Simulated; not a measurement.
Mt, configuration [Rn] 5f14 6d7 7s2 (a chosen configuration; the ground configuration is not known).

Method: scalar-relativistic Kohn-Sham, PBE, spin-unpolarised, spherical densities, finite nucleus; Fermi nuclear charge, rms radius 6.02 fm (estimated from 0.836 A^(1/3) + 0.57 fm); hard spherical wall at 6 bohr; computed with a radial shooting solver on a logarithmic mesh with Libxc functionals.

Energy parts (hartree):
| part | energy |
|---|---|
| total | -43589.3017 |
| kinetic | 56378.0598 |
| electron-nucleus | -114997.5626 |
| Hartree | 15677.9079 |
| exchange-correlation | -647.7069 |

Orbitals (lengths in bohr, moments of r in powers of bohr; r(max) is where P^2 peaks):
\begin{tabular}{lrrrr}
orbital & occ. & eigenvalue (hartree) & <1/r> & r(max) \\ \hline
1s & 2 & -6558.629 & 174.5 & 0.005670 \\
2s & 2 & -1317.178 & 41.22 & 0.03618 \\
2p & 6 & -1008.897 & 30.22 & 0.03305 \\
3s & 2 & -350.0929 & 14.79 & 0.1043 \\
3p & 6 & -267.4846 & 11.81 & 0.1119 \\
3d & 10 & -214.2971 & 10.68 & 0.09254 \\
4s & 2 & -98.20343 & 6.478 & 0.2311 \\
4p & 6 & -71.43841 & 5.346 & 0.2564 \\
4d & 10 & -51.18204 & 4.793 & 0.2590 \\
4f & 14 & -31.94188 & 4.439 & 0.2189 \\
5s & 2 & -24.55340 & 3.053 & 0.4625 \\
5p & 6 & -15.73084 & 2.522 & 0.5266 \\
5d & 10 & -8.46689 & 2.145 & 0.5807 \\
6s & 2 & -4.08474 & 1.358 & 0.9313 \\
6p & 6 & -1.82983 & 1.039 & 1.133 \\
5f & 14 & -1.80649 & 1.679 & 0.6541 \\
7s & 2 & -0.27161 & 0.4809 & 2.274 \\
6d & 7 & -0.18986 & 0.6585 & 1.538 \\
7p & 0 & 0.04642 & 0.3599 & 3.199 \\
7d & 0 & 0.38415 & 0.3560 & 4.141 \\
6f & 0 & 0.45275 & 0.2967 & 3.878 \\
\end{tabular}

The highest occupied level is 6d at -5.166 eV. The pressure on the wall is 2.46 GPa. The density falls to 0.001 e/bohr^3 at r = 4.45 bohr.

Time and hardware: the run behind this took 0.25 s of wall time on one thread (processor not recorded).
